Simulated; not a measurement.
The numbers below are computed, except where a source is named.
Numerical settings for neutral californium, [Rn] 5f10 7s2. Code: a radial shooting solver on a logarithmic mesh with Libxc functionals. Model: Dirac Kohn-Sham, LDA (Slater exchange, Perdew-Wang correlation), spin-unpolarised, spherical densities, finite nucleus; open shells fill j = l - 1/2 first; Fermi nuclear charge, rms radius 5.84 fm (estimated from 0.836 A^(1/3) + 0.57 fm). The defaults (mesh step 0.008 in ln r, mesh end at 40 bohr or more with all orbitals vanishing there, Anderson mixing 0.5 over 9 steps, residual threshold near 1e-9 with the energy settled to 1e-9 hartree or 1e-11 of itself, here a cap of 87 iterations) give E = -33059.560 hartree and 5f7/2 at -3.249 eV in 16 iterations. Run on one thread of a shared host, so times are rough (Arm Neoverse V2): 0.19 s of CPU time, 0.19 s wall, 16 iterations on 2440 mesh points. Changes against that run (0 stands for a change within the tolerance of the run):

\begin{tabular}{lrrrrr}
setting & iterations & converged & E (mhartree) & e(5f7/2) (meV) & CPU (s) \\ \hline
mesh step in ln r 0.05 & 16 & yes & +0.706 & -0.0885 & 0.04 \\
mesh step in ln r 0.02 & 16 & yes & +0.00318 & 0 & 0.08 \\
mesh step in ln r 0.12 & 4 & no & diverged & - & 0.01 \\
mesh end (bohr) 1 & 14 & level above zero & +5.07e+05 & +5.56e+05 & 0.13 \\
mesh end (bohr) 3 & 14 & level above zero & +3.7e+03 & +2.03e+04 & 0.14 \\
residual threshold 0.001 & 9 & yes & 0 & +8.02 & 0.14 \\
residual threshold 0.1 & 9 & yes & 0 & +8.02 & 0.14 \\
mixing 1 & 19 & yes & 0 & 0 & 0.24 \\
linear mixing, mixing 0.8 & 87 & no & +2.85e+04 & -2.1e+05 & 2.3 \\
linear mixing, mixing 0.05 & 87 & no & +0.101 & -23.2 & 0.89 \\
mixing history 2 & 23 & yes & 0 & 0 & 0.25 \\
iteration cap 5 & 5 & no & +6.28 & -752 & 0.08 \\
\end{tabular}

Settled on a wrong energy, with an occupied level pushed above zero by the early mesh end: mesh end (bohr) 1 (+507 hartree); mesh end (bohr) 3 (+3.7 hartree). Apart from these: no run marked as converged misses the energy by more than 1 mhartree. A mesh that ends early acts as a hard wall.
